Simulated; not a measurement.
Input (wB97M-V/def2-TZVPD):

Input:
```yaml
crystal:
  periodic: [false, false, false]
  atoms:
    - {symbol: Y, position_ang: [0.52102834, 0.25080810, -0.19790291]}
    - {symbol: O, position_ang: [-0.75254860, 1.51292989, -1.07369032]}
    - {symbol: Cl, position_ang: [-0.84115979, -1.28735028, 0.95927860]}
basis:
  gaussian:
    orbitals: def2-TZVPD
hamiltonian:
  xc: {name: wB97M-V}
total_charge: 1
magnetization: {spin_polarized: true, initial_magnetization: 1}
output: {forces: true}
```

End of the output:

```
integrals: 0.07 GiB planned
813 factors; their error is unknown
integrals: 0.11 GiB planned
203 factors; integrals over basis functions are off by at most 3.5e-5 eV
mean field: 0.86 GiB planned
mean field evaluation 1: about -15576.2142 eV, gradient 7.9e1 eV
mean field evaluation 2: about -15352.7784 eV, gradient 1.5e2 eV
mean field evaluation 4: about -15602.3115 eV, gradient 1.7e1 eV
mean field evaluation 8: about -15604.5885 eV, gradient 1.2e0 eV
mean field evaluation 16: about -15604.6248 eV, gradient 1.1e-1 eV
mean field evaluation 32: about -15604.6581 eV, gradient 4.6e-4 eV
mean field -15604.65808046 eV, -573.4606072396 hartree, gradient 9.9e-6 eV, S^2 0.755748; 3 other end points of the search recorded, 0 dependent functions left out
the calculation of the forces begins
reference -15604.65814970 eV, -573.4606097845 hartree; 18, 17 occupied and 108, 109 virtual orbitals, 813 factors
Total energy: -15604.65814970 eV, -573.4606097845 hartree
Atom 0 at     0.521028     0.250808    -0.197903 Å, force    -0.103902    -0.179860     0.133604 eV/Å
Atom 1 at    -0.752549     1.512930    -1.073690 Å, force    -0.027415     0.094990    -0.068024 eV/Å
Atom 2 at    -0.841160    -1.287350     0.959279 Å, force     0.131317     0.084870    -0.065580 eV/Å
Dipole moment:     1.565556     0.237633    -0.220555 e Å
```

The spin state was set by rule; other spins were not relaxed.
